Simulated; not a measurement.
Reactions of `CNB(F)[SiH3]`.

Computed with an electronic-structure code on PBE0-D4/def2-TZVP structures; ΔE is electronic, products minus reactants. CBS: MP2 limit from def2 TZ/QZ plus the TZ coupled-cluster correction, frozen cores. This one scheme is used for every species. DFT in def2-TZVPP. Each species was taken in one conformer, which may not be the lowest.

| reaction | CCSD(T)/CBS(def2) (kcal/mol) |
| --- | --- |
| `CNB(F)[SiH3]` + `[OH][AlH][SH]` → `CNB(F)S` + `[OH][AlH][SiH3]` | 8.6 |
| `CNB(F)[SiH3]` + `[SiH3]OCS` → `[SiH3]OC([SiH3])S` + `CNBF` | -4.5 |
| `CNB(F)[SiH3]` + `C[SiH3]` → `FB([SiH3])C[SiH3]` + CH₃NH₂ | 29.2 |
| `CNB(F)[SiH3]` + H–F → `CNB(F)F` + SiH₄ | ? |
| `CNB(F)[SiH3]` → `NC[SiH2]BF` | 39.3 |
| `CNB(F)[SiH3]` → `BN(C)[SiH2]F` | ? |
| `CNB(F)[SiH3]` + H₂ → `FB[SiH3]` + CH₃NH₂ | 31.0 |
| `CNB(F)[SiH3]` + CH₄ → `CNB(C)[SiH3]` + H–F | 30.6 |
| `CNB(F)[SiH3]` + `BO` → `OBB(F)[SiH3]` + CH₃NH₂ | ? |
| `CNB(F)[SiH3]` + H₂ → `CNB[SiH3]` + H–F | 23.4 |

**Question.** Fill in the missing values. (An estimate is asked.)

**Answer.** Computed: `CNB(F)[SiH3]` + H–F → `CNB(F)F` + SiH₄: -37.4 kcal/mol; `CNB(F)[SiH3]` → `BN(C)[SiH2]F`: -18.8 kcal/mol; `CNB(F)[SiH3]` + `BO` → `OBB(F)[SiH3]` + CH₃NH₂: +43.0 kcal/mol.

Largest T1 diagnostic: 0.015, for `OBB(F)[SiH3]`.

Wall-clock times of runs on species here: CCSD(T)/def2-TZVPP single point (22 runs), 0.1 s to 17 min each. They ran on 2 to 4 threads of various AMD EPYC, Arm Neoverse and Intel Xeon processors (where recorded), plus one NVIDIA H100 GPU for one of the runs. Some shared hosts and GPUs; development build.
